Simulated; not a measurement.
Trial structure: [boric acid]+ (intended: bonds 3 B–O, 3 H–O), every atom displaced at random, sigma 0.40 A.

```xyz
7

O     -0.7887    -1.5879     0.0512
B     -0.4990    -0.4697     0.0929
O     -0.3944     0.9040     0.4641
O      1.1144    -0.5738    -0.3022
H     -2.1824    -0.4557     0.4630
H     -0.0079     2.0534    -0.3890
H      2.7581     0.1297    -0.3801
```
Charge +1, spin multiplicity 2.

Q: What does the optimisation end at, by B3LYP (VWN5)-D3(BJ)/def2-TZVP, unrestricted?

A: After 23 energy evaluations the energy has fallen by 1190.0 kJ/mol and the intended bonds are there. Against the start: Newly counted as bonds: O1–H5 (1.84 → 0.97 Å), O3–H6 (1.48 → 0.98 Å), O4–H7 (1.79 → 0.98 Å). The end point (C1): minimum.

Final geometry:
```xyz
7

O     -0.9048    -1.1767     0.1268
B     -0.1083    -0.1606    -0.0294
O     -0.2072     1.1840     0.3249
O      1.1956    -0.2135    -0.5666
H     -1.8066    -1.0891     0.4683
H     -0.1216     1.8999    -0.3362
H      1.9531    -0.4440     0.0121
```

At the end point <S²> = 0.76. Bonds are judged by distance (1.2 times the sum of covalent radii, 1.32 for bridging hydrogen, 1.5 where pieces are held stiffly; atoms across a flat four-ring of two O, N, S or halogen bridges, and doubly bridged s-block atoms, are not joined).
